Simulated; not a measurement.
Ideal-gas functions of C2H4N2Si (`N=C[SiH]1C=N1`) at 800 K and 1 bar, from a frequency run at PBE0-D4/def2-TZVP.

Molar mass 84.15 g/mol, point group C1 (symmetry number 1), electronic degeneracy 1, moments of inertia 30.953, 215.947, 222.391 u Å². Harmonic wavenumbers (cm⁻¹, unscaled): 97, 161, 233, 341, 581, 663, 671, 709, 790, 829, 847, 1142, 1161, 1185, 1391, 1605, 1672, 2291, 3005, 3107, 3440.

Use S(trans) = R[1.5 ln M + 2.5 ln T − 1.1517]; rotational temperatures θ = 24.2544 K / I; S(rot) = R[ln(√π/σ · √(T³/θAθBθC)) + 1.5]; for each mode x = 1.438777 ν̃/T, S = R[x/(eˣ − 1) − ln(1 − e⁻ˣ)] and H = RT x/(eˣ − 1); 1 cm⁻¹ = 0.0119627 kJ/mol; R = 8.31446 J/(mol·K).

Question: By hand: the entropy, in J/(mol·K).

Answer: Translation 184.7. Rotation: θ = 0.7836, 0.1123, 0.1091 K, giving 119.9. Vibration, mode by mode: 22.84, 18.65, 15.61, 12.51, 8.32, 7.33, 7.24, 6.84, 6.06, 5.72, 5.58, 3.65, 3.56, 3.44, 2.57, 1.89, 1.72, 0.70, 0.24, 0.21, 0.12, in all 134.8. Electronic 0.0. Sum 439.4 J/(mol·K).

Question: By hand: H − E and G − E in kJ/mol, counted from the electronic energy.

Answer: Zero-point energy ½ × 25921 × 0.0119627 = 155.0; thermal vibration 55.0; translation, rotation and pV give 4 RT = 26.6. H − E = 236.6 kJ/mol, and G − E = 236.6 − 800 × 439.4/1000 = -114.9 kJ/mol.

Vibration gives 31 % of the entropy, 22.8 J/(mol·K) of it from the mode under 150 cm⁻¹: soft modes count most, and the harmonic formula is weakest for them. The sum counts one conformer and one mirror image; others add a mixing term.

Wall times of runs on this molecule (9 atoms): PBE0-D4/def2-TZVP relaxation, 37 s; PBE0-D4/def2-TZVP vibrational analysis, 2.8 min. They ran on 2 threads of Arm Neoverse V1. The hosts were shared, and the program was a development build.
